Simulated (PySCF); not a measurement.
These compounds are isomers of formula C4H11NOSi3.

A. `NC(=O)C1=C[SiH2]C1([SiH3])[SiH3]`
B. `InChI=1S/C4H11NOSi3/c1-9(8-7)3-2-4(5)6/h9H,8H2,1,7H3,(H2,5,6)/t9-/m1/s1`
C. `C[C@@](C#N)(C=O)[SiH]([SiH3])[SiH3]`

Spectrum 1. ¹H NMR (400 MHz, computed): δ 5.15 (br, 1H), 4.69 (m, 1H), 4.64 (br, 1H), 3.70 (m, 3H), 3.37 (m, 1H), 3.21 (m, 1H), 0.40 (d, 3H). ¹³C{¹H} NMR (computed): δ 154.2 (C), 109.9 (C), 95.5 (C), -0.7 (CH3).

Spectrum 2. ¹H NMR (400 MHz, computed): δ 9.77 (s, 1H), 4.20 (m, 1H), 3.95 (d, 3H), 3.75 (d, 3H), 1.73 (s, 3H). ¹³C{¹H} NMR (computed): δ 210.6 (CH), 123.6 (C), 32.6 (C), 20.5 (CH3).

Spectrum 3. ¹H NMR (400 MHz, computed): δ 6.18 (t, 1H), 5.35 (br, 1H), 4.86 (br, 1H), 4.84 (m, 2H), 4.16 (s, 6H). ¹³C{¹H} NMR (computed): δ 172.6 (C), 168.5 (C), 132.4 (CH), 13.2 (C).

PySCF 2.14.0 with density-fitted response routines calculation with GFN2-xTB geometry and NMR shieldings at PBE0/pcSseg-1/GIAO; isolated molecule, single conformer, relativity neglected, rapidly exchanging positions averaged.

δ = σ(ref) − σ, references computed at the same level: TMS for ¹H (σ = 31.72 ppm), ¹³C (σ = 186.93 ppm). Where no couplings were computed, multiplicities follow the n + 1 count of equivalent neighbours, and m marks all less simple cases (inequivalent or close neighbours, rings, F or P nearby). Acid and N–H amide carbonyl carbons lie up to 10 ppm further downfield in solution (hydrogen bonding). Shifts are as computed. Against solution values, carbons near 30 ppm lie about +3 ppm off and those near 130 ppm about +5 ppm. Of 1211 compounds with measured shifts, 218 miss one by over three times the rms of a fit or turn the order of signals round; such compounds aren't used in these exercises. Groups on amide-type nitrogens are kept apart (slow C–N rotation). OH and NH positions are gas-phase values without hydrogen bonding to other molecules.

Match each spectrum to its structure.

## Answers

1–B, 2–C, 3–A.

- Spectrum 1 (B): 4 ¹³C signals; δC 154.2 is an amide carbonyl carbon; δC 95.5 is an alkyne carbon.
- Spectrum 2 (C): 4 ¹³C signals; δC 210.6 is an aldehyde carbonyl carbon; δC 123.6 is a nitrile carbon.
- Spectrum 3 (A): 4 ¹³C signals; δC 168.5 is an amide carbonyl carbon; δC 132.4 is a β carbon of a C=C–C=O unit.

Cost: 3 timed runs behind this (PBE0/pcSseg-1 NMR shielding; inputs of 20 atoms) took 59 s to 1.7 min of wall time each, on one thread of Arm Neoverse V1 or Intel Xeon at 2.7 GHz. The hosts were shared, so the times are rough.
